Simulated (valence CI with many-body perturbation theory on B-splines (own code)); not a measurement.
# Ra⁶⁺: electric-dipole lines

Calculated by relativistic CI+MBPT: four valence electrons over a frozen Dirac-Fock core [Xe] 4f14 5d10, a basis of 11 s, 11 p, 10 d, 8 f, 5 g, 2 h functions for each j, with the one-electron correlation potential Σ1, the two-electron term Σ2, the three-electron term Σ3, Breit, model QED; selected CI, second order for the rest, scaled by the run's own slope (own B-spline code, finite nucleus).

With an open or low-lying f shell, different configurations can be misplaced against each other by up to about 5,000 cm⁻¹. No measured spectrum was set against this ion. As an estimate, levels hold to about 250 cm⁻¹ or 0.2 % of their energy and the worst to 1 %, as in measured heavy ions of charge 2 to 7; those with d or f electrons hold less well. The list stops below the first excitations out of the core.

Lines 151 to 200 of 474 in falling wavelength, among levels below 368340 cm⁻¹, chosen from the strongest by gf and those to the six lowest levels. Wavelengths and rates use the calculated energies, so an error of 500 cm⁻¹ moves a line at 2145 Å by 1.1 % and its rate by three times that or more. Electric multipoles are in the length gauge, E1 and E2 with the static RPA response of the core. Weak lines are less certain than strong ones. Lines between different terms over intervals too small for the method are left out, as are lines whose strength nearly cancels. The highest levels of a list are the least certain.

Levels are named by their leading jj configuration (3d3/2^4 stands for four electrons in 3d with j = 3/2), which in mixed levels can hold well under half, so a name can repeat and another be missing. Letters in brackets count levels of one name in rising energy.

```tsv
λ vac (Å)	Upper	Lower	A (s⁻¹)	S (a.u.)
2145	(6s^2 6p3/2 6d5/2) J=3	(5f5/2 6s^2 6p3/2) J=4	6.89e+07	2.35e+00
2141	(6s^2 6p1/2 7p1/2) J=1	(6s^2 6p1/2 7s) J=0	1.59e+08	2.31e+00
2130	(6s 6p1/2^2 6d5/2) J=3	(5f5/2 6s 6p1/2^2) J=3	1.20e+07	3.99e-01
2129	(6s 6p3/2^3) J=2	(5f7/2 6s^2 6p3/2) J=2	3.66e+06	8.73e-02
2051	(6s^2 6p1/2 7p3/2) J=1	(6s^2 6p3/2 6d3/2) J=1	7.79e+05	9.96e-03
2044	(5f7/2 6s^2 6p3/2) J=2	(6s^2 6p1/2 6d3/2) J=2	5.14e+05	1.08e-02
2020	(6s 6p1/2^2 6d5/2) J=3	(5f5/2 6s 6p1/2^2) J=2	5.08e+05	1.44e-02
2017	(6s^2 6p1/2 7p3/2) J=2	(6s^2 6p3/2 6d3/2) J=1	2.78e+06	5.63e-02
2008	(5f5/2 6s 6p1/2^2) J=3	(5f5/2 6s^2 6p3/2) J=4	1.39e+07	3.88e-01
2001	(6s^2 6p1/2 7p3/2) J=2	(6s^2 6p3/2 6d3/2) J=3	5.57e+06	1.10e-01
1994	(6s 6p1/2^2 6d5/2) J=3	(6s^2 6p3/2 6d5/2) J=3	6.78e+05	1.86e-02
1983	(6s^2 6p1/2 7p3/2) J=1	(6s^2 6p3/2 6d3/2) J=2	2.61e+05	3.01e-03
1974	(6s 6p1/2^2 6d3/2) J=1	(6s^2 6p3/2 6d3/2) J=0	2.16e+05	2.46e-03
1950	(6s^2 6p1/2 7p3/2) J=2	(6s^2 6p3/2 6d3/2) J=2	4.40e+04	8.05e-04
1928	(6s^2 6p3/2 6d5/2) J=1	(5f5/2 6s^2 6p3/2) J=1	6.25e+06	6.64e-02
1921	(6s 6p1/2 6p3/2^2) J=1 [a]	(5f5/2 6s^2 6p1/2) J=2	1.27e+07	1.33e-01
1911	(6s^2 6p1/2 7p1/2) J=0	(6s^2 6p1/2 7s) J=1	6.85e+08	2.36e+00
1899	(5f5/2 6s 6p1/2^2) J=2	(5f5/2 6s^2 6p3/2) J=1	3.62e+05	6.12e-03
1898	(5f7/2 6s^2 6p3/2) J=2	(6s 6p1/2 6p3/2^2) J=2 [a]	1.39e+05	2.34e-03
1888	(6s 6p1/2^2 6d3/2) J=1	(6s^2 6p3/2 6d3/2) J=1	5.59e+05	5.57e-03
1880	(6s^2 6p1/2 6d5/2) J=2	(5f5/2 6s^2 6p1/2) J=3	1.84e+06	3.02e-02
1870	(6s^2 6p1/2 6d5/2) J=3	(5f5/2 6s^2 6p1/2) J=3	4.09e+06	9.23e-02
1868	(5f7/2 6s 6p1/2^2) J=4	(5f5/2 6s^2 6p3/2) J=4	1.91e+05	5.53e-03
1830	(6s 6p1/2^2 6d3/2) J=1	(6s^2 6p3/2 6d3/2) J=2	2.14e+06	1.94e-02
1820	(6s 6p1/2^2 6d3/2) J=2	(6s^2 6p3/2 6d3/2) J=1	3.47e+05	5.17e-03
1814	(6s^2 6p3/2 6d5/2) J=3	(5f7/2 6s^2 6p3/2) J=3	1.03e+07	2.12e-01
1813	(6s^2 6p3/2 6d5/2) J=1	(5f5/2 6s^2 6p3/2) J=2	1.48e+06	1.31e-02
1807	(6s^2 6p3/2 6d5/2) J=3	(5f5/2 6s^2 6p3/2) J=2	1.79e+04	3.66e-04
1807	(6s 6p1/2^2 6d3/2) J=2	(6s^2 6p3/2 6d3/2) J=3	3.12e+06	4.55e-02
1793	(5f5/2 6s 6p1/2^2) J=2	(5f7/2 6s^2 6p3/2) J=3	9.82e+03	1.40e-04
1787	(5f5/2 6s 6p1/2^2) J=2	(5f5/2 6s^2 6p3/2) J=2	9.89e+05	1.39e-02
1774	(6s^2 6p1/2 7p3/2) J=1	(6s^2 6p3/2 6d5/2) J=2	4.10e+05	3.39e-03
1766	(6s 6p1/2^2 6d3/2) J=2	(6s^2 6p3/2 6d3/2) J=2	1.37e+05	1.86e-03
1762	(6s 6p1/2 6p3/2^2) J=2 [b]	(5f5/2 6s^2 6p1/2) J=2	3.80e+06	5.12e-02
1756	(6s 6p3/2^3) J=2	(5f5/2 6s^2 6p3/2) J=1	6.48e+05	8.66e-03
1748	(6s^2 6p1/2 7p3/2) J=2	(6s^2 6p3/2 6d5/2) J=2	1.47e+05	1.94e-03
1715	(5f5/2 6s 6p1/2^2) J=3	(5f7/2 6s^2 6p3/2) J=3	4.09e+06	7.12e-02
1710	(6s 6p1/2^2 6p3/2) J=2	(6s^2 6p3/2^2) J=2	1.26e+06	1.55e-02
1709	(5f5/2 6s 6p1/2^2) J=3	(5f5/2 6s^2 6p3/2) J=2	1.47e+05	2.54e-03
1702	(6s 6p1/2 6p3/2^2) J=2 [b]	(5f7/2 6s^2 6p1/2) J=3	2.44e+07	2.97e-01
1687	(6s^2 6p3/2 6d5/2) J=3	(5f7/2 6s^2 6p3/2) J=4	2.15e+07	3.56e-01
1666	(6s 6p3/2^3) J=2	(5f7/2 6s^2 6p3/2) J=3	5.46e+07	6.22e-01
1660	(6s 6p3/2^3) J=2	(5f5/2 6s^2 6p3/2) J=2	5.96e+06	6.72e-02
1652	(6s 6p1/2 6p3/2^2) J=1 [b]	(5f5/2 6s^2 6p1/2) J=2	4.00e+06	2.67e-02
1651	(6s 6p1/2^2 6d3/2) J=1	(6s^2 6p3/2 6d5/2) J=2	1.27e+04	8.44e-05
1646	(5f7/2 6s 6p1/2^2) J=3	(5f7/2 6s^2 6p3/2) J=2	5.23e+05	8.07e-03
1635	(6s^2 6p1/2 7p1/2) J=1	(6s 6p1/2 6p3/2^2) J=1 [b]	6.91e+07	4.47e-01
1616	(6s 6p3/2^3) J=1	(5f7/2 6s^2 6p3/2) J=2	2.30e+07	1.43e-01
1612	(5f7/2 6s 6p1/2^2) J=4	(5f7/2 6s^2 6p3/2) J=3	2.07e+05	3.86e-03
1601	(5f5/2 6s 6p1/2^2) J=3	(5f7/2 6s^2 6p3/2) J=4	7.77e+05	1.10e-02
```

The calculation behind this needed 4.3 min of wall time on one thread of Intel Xeon at 2.3 GHz. The host was shared with other jobs.
